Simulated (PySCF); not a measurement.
Several orderings of computed values.

Species are written as SMILES; each is one conformer at its optimised geometry, gas phase, non-relativistic unless stated. Electronic properties by PySCF.

The conformers computed, where there is a choice (atom-mapped SMILES and torsion angles):
- `[Cl:1][SiH2:2][S:3][C:4]1=[CH:5][CH:6]=[CH:7][CH2:8]1`: Cl1–Si2–S3–C4 -64°, Si2–S3–C4–C5 -1°
- `[CH2:1]=[CH:2][S:3][SiH2:4][SH:5]`: C1–C2–S3–Si4 -166°, C2–S3–Si4–S5 -178°, H–S5–Si4–S3 4°
- `[CH3:1][SiH2:2][c:3]1[cH:4][c:5]([Cl:6])[cH:7][s:8]1`: C1–Si2–C3–C4 129°
- `[CH3:1][C:2](=[O:3])[SiH2:4][SH:5]`: C1–C2–Si4–S5 -110°, H–S5–Si4–C2 -37°
- `[O:1]=[CH:2][O:3][CH2:4]/[CH:5]=[CH:6]\[SiH2:7][Cl:8]`: O1–C2–O3–C4 -1°, C2–O3–C4–C5 -76°, O3–C4–C5–C6 107°, C5–C6–Si7–Cl8 -125°
- `[CH2:1]=[CH:2][S:3][Si@@H:4]([SH:5])[NH:6][CH3:7]`: C1–C2–S3–Si4 -173°, C2–S3–Si4–S5 179°, S3–Si4–N6–C7 -179°, H–S5–Si4–S3 -17°

(1) Rank by smallest rotational constant, lowest first (GFN2-xTB).
A. `C1CS[SiH2]O1`
B. `N([Si@H](S)SC=C)C`
C. `O=COC/C=C\[SiH2]Cl`
D. `C1=CC=C(S[SiH2]Cl)C1`
E. `C[SiH2]c1cc(Cl)cs1`
F. `CC(=O)[SiH2]S`
G. `C=CS[SiH2]S`

(2) Rank by HOMO–LUMO gap, lowest first (CAM-B3LYP/def2-SVPD at GFN2-xTB geometries).
A. `C=CS[Si@@H](S)NC`
B. `O=COC/C=C\[SiH2]Cl`
C. `C=CS[SiH2]S`
D. `C1CS[SiH2]O1`
E. `CC(=O)[SiH2]S`

(3) By how much do the two ends of that ranking differ?

(4) Rank by electronic spatial extent ⟨r²⟩ about the centre of nuclear charge, highest first (CAM-B3LYP/def2-SVPD at GFN2-xTB geometries).
A. `C=CS[Si@@H](S)NC`
B. `CC(=O)[SiH2]S`
C. `C(S[SiH2]S)=C`
D. `C1CS[SiH2]O1`
E. `O=COC/C=C\[SiH2]Cl`

(5) Rank by lowest singlet excitation, highest first (TDDFT CAM-B3LYP/def2-SVPD at GFN2-xTB geometries).
A. `C=CS[SiH2]S`
B. `O=COC/C=C\[SiH2]Cl`
C. `CC(=O)[SiH2]S`
D. `C1CS[SiH2]O1`

(6) By how much do the two ends of that ranking differ?

(7) Rank by dipole moment, highest first (CAM-B3LYP/def2-SVPD at GFN2-xTB geometries).
A. `[SiH2](S)C(=O)C`
B. `C=CS[SiH2]S`
C. `[SiH2]1OCCS1`
D. `O=COC/C=C\[SiH2]Cl`
E. `C=CS[Si@@H](S)NC`

(8) By how much do the two ends of that ranking differ?

(9) Rank by static isotropic polarisability, lowest first (CAM-B3LYP/def2-SVPD at GFN2-xTB geometries).
A. `C=CS[Si@@H](S)NC`
B. `C=CS[SiH2]S`
C. `O=COC/C=C\[SiH2]Cl`
D. `CC(=O)[SiH2]S`
E. `C1CS[SiH2]O1`

(10) Give the two extremes of that set as polarisability volumes in Å³.

Answers

(1) E (0.526 GHz), D (0.595 GHz), B (0.652 GHz), C (0.719 GHz), G (0.930 GHz), F (1.596 GHz), A (2.206 GHz).

(2) E (7.97 eV), C (8.31 eV), A (8.55 eV), D (8.94 eV), B (9.64 eV).

(3) By 1.67 eV, between `O=COC/C=C\[SiH2]Cl` and `CC(=O)[SiH2]S`.

(4) A (1734 bohr²), E (1549 bohr²), C (1195 bohr²), B (806 bohr²), D (587 bohr²).

(5) B (5.92 eV), D (5.49 eV), A (5.14 eV), C (3.50 eV).

(6) By 2.42 eV, between `O=COC/C=C\[SiH2]Cl` and `CC(=O)[SiH2]S`.

(7) D (3.28 D), A (2.58 D), E (1.99 D), B (1.48 D), C (1.17 D).

(8) By 2.11 D, between `O=COC/C=C\[SiH2]Cl` and `C1CS[SiH2]O1`.

(9) E (69.2 au), D (75.0 au), C (91.9 au), B (95.2 au), A (115.0 au).

(10) `C1CS[SiH2]O1`: 10.25 Å³; `C=CS[Si@@H](S)NC`: 17.04 Å³.

Time and hardware: 7 timed runs behind this (inputs of 11 to 16 atoms) took 22 s to 1.8 min of wall time each (median 51 s), on one thread of various Arm Neoverse and Intel Xeon processors. The hosts were shared with other jobs.
